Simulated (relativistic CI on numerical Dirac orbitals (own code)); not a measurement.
## What each ingredient does to the levels of Lr⁴⁺

Base calculation: Dirac-Coulomb-Breit CI, separate exchange-only KLI orbitals for each configuration, QED by a radiative potential, valence Slater integrals scaled by 0.85, P86 correlation energy added to each configuration.

CI space (outside the closed core [Xe] 4f14 5d10 6s2): 5f¹³6p⁶, 5f¹²6p⁶6d, 5f¹⁴6p⁵, 5f¹²6p⁶7s, 5f¹³6p⁵6d, 5f¹²6p⁶5g, 5f¹²6p⁶7p, 5f¹³6p⁵6f, 5f¹³6p⁵7s, 5f¹²6p⁶8s, 5f¹²6p⁶7d, 5f¹²6p⁶6f, 5f¹²6p⁶8p, 5f¹²6p⁶9s, 5f¹²6p⁶7f, 5f¹³6p⁵7p, 5f¹²6p⁶8d, 5f¹²6p⁶9p, 5f¹¹6p⁶6d7p, 5f¹³6p⁵8s, 5f¹³6p⁵7d, 5f¹¹6p⁶7s7p, 5f¹³6p⁵8p, 5f¹³6p⁵5g, 5f¹³6p⁵9s. Double excitations out of closed p, d and f shells are left out; levels of such configurations are missing from the list, as are those of other unlisted configurations, and high levels can miss mixing partners.

The lowest level and the first level of each name with at least 55 % of one term (blank where a level has no safe partner in the second run):

| Level | Base (cm⁻¹) | Shift (cm⁻¹) |
| --- | --- | --- |
| 5f¹³6p⁶ ²F°7/2 | 0.0 | 0.0 |
| 5f¹³6p⁶ ²F°5/2 | 20506.1 | +1.0 |
| 5f¹⁴6p⁵ ²P°3/2 | 120410.0 | -281.3 |
| 5f¹²6p⁶6d ⁴F9/2 | 125677.6 | -375.4 |
| 5f¹²6p⁶6d ⁴G11/2 | 131844.8 | -376.0 |
| 5f¹²6p⁶6d ⁴K17/2 | 139306.8 | -375.9 |
| 5f¹²6p⁶6d ²D3/2 | 142741.5 | -375.0 |
| 5f¹²6p⁶6d ⁴I15/2 | 144452.7 | -376.6 |
| 5f¹²6p⁶6d ⁴K13/2 | 150925.8 | -375.8 |
| 5f¹²6p⁶7s ⁴H13/2 | 155856.9 | -478.2 |
| 5f¹²6p⁶6d ⁴K15/2 | 160427.0 | -376.0 |
| 5f¹²6p⁶6d ⁴D1/2 | 161862.5 | -374.5 |
| 5f¹²6p⁶6d ⁴I13/2 | 164898.5 | -377.0 |

At this charge configurations can still be misplaced by up to about 7 % of their energy. Levels and lines within the n = 5 or 6 shells can be off by up to 10 % or somewhat more, and those that change n by about 2 %, since core polarisation is missing. Levels that differ in their count of f electrons can be misplaced by several ten thousand cm⁻¹, since the correlation energy of f electrons is missing or only estimated; rates across such gaps can be off by orders of magnitude.

**Question.** One thing was changed in a second run, which moved the levels as shown. Which?
A. no correlation estimate
B. Breit term removed
C. configuration mixing switched off
D. QED terms removed
E. self-excluded LDA correlation estimate

**Answer.** E. Self-excluded LDA correlation estimate. A correlation estimate moves all levels of a configuration together before mixing; mixed levels move by a weighted share.

LS names give the leading component of a level, which can be under half, so a name can repeat, a term be missing and a line seem to break the LS rules.

Cost: two timed runs behind this took 7.2 s of wall time each, on one thread of Intel Xeon 6975P-C (Granite Rapids). The hosts were shared with other jobs, which can slow a run.
